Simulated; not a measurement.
Reactions of C$_{3}$H$_{6}$S (`CCC=S`).

Isolated molecules relaxed with PBE0-D4/def2-TZVP; ΔE leaves out vibrations. CBS: MP2 limit from def2 TZ/QZ plus the TZ coupled-cluster correction, frozen cores. This one scheme is used for every species. For Ga outer-core shells are correlated without core-valence functions, which leaves a few kJ/mol of doubt a bond. Scalar relativity is left out up to krypton. One conformer a species, not always the lowest.

(1) Order these by ΔE at CCSD(T)/CBS, lowest first. (An estimate is asked.)
A. `CCC=S` + `N[SiH3]` → `[SiH3]NC=S` + ethane
B. `CCC=S` + `CB(N)S` → `CSB(C)N` + `CC=S`
C. `CCC=S` + H₂O → `OCC=S` + CH₄
D. `CCC=S` + `[Cl][GaH2]` → `C[CH2][GaH][Cl]` + `C=S`
E. `CCC=S` + `O[SiH](F)[SiH3]` → `F[SiH]([SiH3])OC=S` + ethane
F. `CCC=S` + `OB(O)O` → `COB(O)O` + `CC=S`

Largest T1 diagnostic: 0.017, for `[SiH3]NC=S`.

## Answers

(1) A (-0.40 eV), D (-0.07 eV), B (+0.12 eV), E (+0.25 eV), C (+0.37 eV), F (+0.58 eV).

Wall times of runs on species here: PBE0-D4/def2-TZVP vibrational analysis (15 runs), 0.8 s to 5 min each. They ran on 2 to 4 threads of various AMD EPYC and Arm Neoverse processors (where recorded). Some shared hosts; development build.
